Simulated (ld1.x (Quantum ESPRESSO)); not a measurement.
## tungsten: PAW pseudisation with PBE, scalar-relativistic reference atom.

- Element: W
- Generator: ld1.x (Quantum ESPRESSO) 7.5
- Type: PAW
- Functional: PBE
- Relativity: scalar-relativistic
- Frozen core: [Kr] 4d10 4f14
- Valence charge: 14
- Reference configuration: 5s2 5p6 5d5 6s1 6p0
- Partial waves: 5s (bound): rcut 1.35, rcutus 1.45 bohr; 6s (bound): rcut 1.35, rcutus 1.45 bohr; 5p (bound): rcut 1.65, rcutus 2.00 bohr; 6p (bound, empty): rcut 1.65, rcutus 2.00 bohr; 5d (bound): rcut 1.95, rcutus 2.45 bohr; 5d channel at 5 Ry: rcut 1.95, rcutus 2.45 bohr
- Local potential: all-electron potential smoothed inside 2.15 bohr (lloc = -2)
- Core correction: Bessel-smoothed model core inside 0.80 bohr
- Augmentation charge: BESSEL, radius 1.30 bohr

All-electron outer shells of the reference configuration (PBE, scalar-relativistic, ld1.x):

```tsv
shell	level (eV)	outermost node (bohr)	outermost maximum (bohr)
4d	-236.46	0.22	0.45
5s	-77.14	0.53	0.96
5p	-41.41	0.57	1.09
4f	-31.24	–	0.43
6s	-5.15	1.29	2.71
5d	-3.32	0.63	1.52
6p	-1.14	1.55	3.94
```

Calculated quality:

```json
{
 "Cutoffs needed": "25 Ry and 45 Ry (the cutoffs (Ry, on a coarse ladder) from which the occupation-weighted sum of valence levels, in a spherical-Bessel basis at the reference potential, stays within 10 and 1 mRy of its value at 400 Ry)",
 "Ghost test": "no extra level below or beside the all-electron valence levels (s, p, d, f tested) (spherical-Bessel basis up to 400 Ry, 20 bohr box)",
 "Largest excitation error": "-248 meV (all-electron minus pseudo) for 5s1 5p6 5d4 6s2 6p0, out of 7 test configurations",
 "Lowest eigenvalue of the overlap operator": "0.09 (p channel)"
}
```

Generation and tests took about 4.9 s on one core of a shared server CPU.
